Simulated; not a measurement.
Initial-state core-level shifts of the thorium ion Th+ when its valence configuration changes from [Rn] 6d1 7s2. Method: Dirac Kohn-Sham, PBEsol, spin-unpolarised, spherical densities, finite nucleus; open shells are shared between the two j in proportion to 2j + 1; Fermi nuclear charge, rms radius 5.7848 fm; computed with a radial shooting solver on a logarithmic mesh with Libxc functionals. Shifts are changes of the shell-averaged eigenvalues in eV (positive: less bound); the change of the density at the nucleus, which sets a Mossbauer isomer shift, is in e/bohr^3, on a base of 5.21e+06.

valence,2p,4f,5p,6s,density at nucleus
5f2 6d1,+10.082,+10.648,+10.351,+7.439,-492.7
5f0.5 6d0.5 7s2,+2.304,+2.481,+2.366,+1.446,-56.5
6d3,+2.941,+2.903,+2.873,+2.765,-365.2
6d1.5 7s1.5,+0.775,+0.763,+0.753,+0.717,-98.3
7s2 7p1,-2.900,-2.874,-2.835,-2.702,+50.8
5f0.5 6d1 7s1.5,+3.033,+3.199,+3.078,+2.136,-149.9
7s1 7p2,-4.132,-4.108,-4.055,-3.878,-118.8
5f1 6d1 7s1,+5.778,+6.096,+5.887,+4.138,-281.6
6d0.5 7s2 7p0.5,-1.441,-1.429,-1.412,-1.352,+24.4

Timing: 10 timed runs behind this took 0.18 to 0.23 s of wall time each (median 0.21 s), on one thread (processor not recorded).
